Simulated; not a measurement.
A geometry optimisation was started from the structure below. [C2H4N]+ (intended: SMILES CC#[NH+]), positions of C1 and N3 exchanged.

```xyz
7

C      1.5919    -0.0555     0.3487
C      0.4706    -0.0075     0.1092
N     -0.8808     0.0357    -0.1939
H     -1.1491    -0.8126    -0.8347
H     -1.1221     0.9656    -0.7196
H     -1.4782    -0.0161     0.7228
H      2.5678    -0.1096     0.5675
```
Charge +1, spin multiplicity 1.

The numbers are results of PBE/def2-TZVP, restricted, not measurements.

After 6 energy evaluations the energy has fallen by 45.0 kJ/mol and it keeps the bonding that the shown geometry already has (SMILES C#C[NH3+]), which is not the intended one. The end point (C3v): minimum.

Final geometry:
```xyz
7

C      1.6301    -0.0623     0.3610
C      0.4583    -0.0174     0.1015
N     -0.9130     0.0349    -0.2022
H     -1.1994    -0.7569    -0.8112
H     -1.1604     0.9131    -0.6996
H     -1.4960    -0.0088     0.6569
H      2.6804    -0.1025     0.5936
```

Another start of this set ends 165.6 kJ/mol lower at this level (the intended structure, SMILES CC#[NH+]; C3v). Bonds are judged by distance (1.2 times the sum of covalent radii, 1.32 for bridging hydrogen, 1.5 where pieces are held stiffly; atoms across a flat four-ring of two O, N, S or halogen bridges, and doubly bridged s-block atoms, are not joined).
